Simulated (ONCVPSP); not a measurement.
# Transferability test, ONCV potential for At

At, optimised norm-conserving Vanderbilt (ONCV), made with ONCVPSP 4.0.1 (PBE, fully relativistic). Core [Kr] 4d10 4f14, reference 5s2 5p6 5d10 6s2 6p4.5 (charge +0.5). Waves: 5s+6s: rc 1.35 bohr, ncon 3, nbas 7, qcut 11 1/bohr, 2 projectors; 5p+6p: rc 1.25 bohr, ncon 4, nbas 7, qcut 11.2 1/bohr, 2 projectors; 5d: rc 1.65 bohr, ncon 4, nbas 9, qcut 10.7 1/bohr, 2 projectors, debl 2.1 Ha. Local part: polynomial inside 0.90 bohr (lpopt 5, dvloc0 4 Ha). Core correction: Teter function, fcfact 4.25, rcfact 1.25.

Open shells are filled in proportion to 2j + 1.

Energies are relative to the spin-unpolarised reference configuration 5s2 5p6 5d10 6s2 6p4.5; without spin polarisation the order of configurations can differ from experiment.

| valence configuration | charge | ΔE all-electron (eV) | error AE − PS (meV) |
| --- | --- | --- | --- |
| 5s2 5p6 5d10 6s2 6p5 | 0 | -4.373 | -0.4 |
| 5s2 5p6 5d10 6s2 6p4 | +1 | 6.325 | +0.5 |
| 5s2 5p6 5d10 6s2 6p3 | +2 | 25.260 | +1.5 |
| 5s2 5p6 5d10 6s2 6p1 | +4 | 90.579 | +3.6 |

Levels in the configuration 5s2 5p6 5d10 6s2 6p3:

```tsv
level	all-electron (eV)	pseudo (eV)
5s j=1/2	-204.944	-204.953
5p j=3/2	-127.888	-127.889
5p j=1/2	-157.715	-157.720
5d j=5/2	-56.863	-56.862
5d j=3/2	-60.801	-60.800
6s j=1/2	-37.114	-37.113
6p j=3/2	-22.050	-22.049
6p j=1/2	-25.827	-25.826
```

Note: no bound ghost flagged; GHOST(+) flagged for s at 119.7 eV, p3/2 at 444.8 eV.

Cost: the ONCVPSP run behind this took 8.2 s (wall time) on one thread (processor not recorded).
